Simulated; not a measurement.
Start from `Cl[SiH2]C1=CS1` and change one atom or group to get `FCC1=CS1`.

PBE0-D4/def2-TZVP geometries, multiplicity 1. Each molecule was computed in one conformer, which needn't be the lowest.

```csv
property,`Cl[SiH2]C1=CS1`
HOMO–LUMO gap (PBE/def2-TZVPP) / eV,2.43
size of the dipole moment (B3LYP/def2-TZVPP) / D,0.89
LUMO energy (B3LYP/def2-TZVPP) / eV,-1.53
HOMO energy (PBE0/def2-TZVPP) / eV,-5.88
LUMO energy (ωB97M-V/def2-TZVPP) / eV,0.80
HOMO–LUMO gap (ωB97M-V/def2-TZVPP) / eV,8.84
```

Problem. What does the change do to each property? (Estimate.)

Solution. The program gave:
| property | `FCC1=CS1` | shift |
| --- | --- | --- |
| HOMO–LUMO gap (PBE/def2-TZVPP) / eV | 2.54 | 0.11 |
| size of the dipole moment (B3LYP/def2-TZVPP) / D | 3.17 | 2.28 |
| LUMO energy (B3LYP/def2-TZVPP) / eV | -1.20 | 0.33 |
| HOMO energy (PBE0/def2-TZVPP) / eV | -5.70 | 0.18 |
| LUMO energy (ωB97M-V/def2-TZVPP) / eV | 1.22 | 0.42 |
| HOMO–LUMO gap (ωB97M-V/def2-TZVPP) / eV | 9.10 | 0.26 |

With PBE0 the HOMO rises by 0.18 eV and the LUMO rises by 0.38 eV, so the gap widens by about 0.20 eV. PBE moves the HOMO by 0.19 eV and ωB97M-V by 0.16 eV. Dipoles are sizes alone; their direction can turn.

B3LYP here is the variant with VWN-RPA as its local correlation; programs differ in this.

Positive LUMOs are unbound, so they and the gaps depend on the basis.

Wall times of runs on species here (8 atoms): PBE0-D4/def2-TZVPP single point (2 runs), 3.1 to 5.5 s each; B97M-V/def2-TZVPP single point (2 runs), 11 to 14 s each; PBE0-D4/def2-TZVP relaxation (2 runs), 41 to 69 s each; PBE0-D4/def2-TZVP vibrational analysis (2 runs), 2.3 to 3.8 min each. They ran on 2 threads of Arm Neoverse V1 or Arm Neoverse V2. The hosts were shared, and the program was a development build.
